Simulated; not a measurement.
Results of a calculation; reference values are marked as such.
Species: the mendelevium ion Md3.5+. Configuration: [Xe] 4f14 5d10 5f(up 6.5, down 6.5) 6p6 6s(up 0.5, down 0) (fractional occupations, a model configuration). Level of theory: scalar-relativistic Kohn-Sham, BLYP, spin-polarised, spherical densities, finite nucleus; Fermi nuclear charge, rms radius 5.89 fm (estimated from 0.836 A^(1/3) + 0.57 fm) (a radial shooting solver on a logarithmic mesh with Libxc functionals).

Normalised radial functions P(r) = r R(r), r in bohr:

r	5d up	5f up	5f down
0.002126	0.0003	0.0000	0.0000
0.003301	0.0010	0.0000	0.0000
0.005125	0.0032	0.0000	0.0000
0.007895	0.0096	0.0001	0.0001
0.01226	0.0284	0.0005	0.0005
0.01903	0.0785	0.0024	0.0024
0.02932	0.1904	0.0102	0.0102
0.04552	0.3878	0.0394	0.0395
0.07068	0.5606	0.1279	0.1280
0.1089	0.3615	0.3159	0.3163
0.1691	-0.3977	0.5388	0.5395
0.2625	-0.7498	0.4498	0.4503
0.4043	0.3216	-0.2051	-0.2056
0.6278	1.3621	-0.9423	-0.9436
0.9748	0.8972	-1.0011	-1.0006
1.501	0.2133	-0.5882	-0.5874
2.331	0.0152	-0.2049	-0.2056
3.62	0.0002	-0.0359	-0.0364

5d up: eigenvalue -179.66 eV, 2 radial nodes at r = 0.138, 0.368 bohr, <r> = 0.729 bohr, 90 % of the charge inside 1.06 bohr. 5f up: eigenvalue -42.860 eV, 1 radial node at r = 0.363 bohr, <r> = 1.03 bohr, 90 % of the charge inside 1.63 bohr. 5f down: eigenvalue -42.595 eV, 1 radial node at r = 0.363 bohr, <r> = 1.03 bohr, 90 % of the charge inside 1.63 bohr.

The calculation behind this took 0.33 s on one thread (processor not recorded).
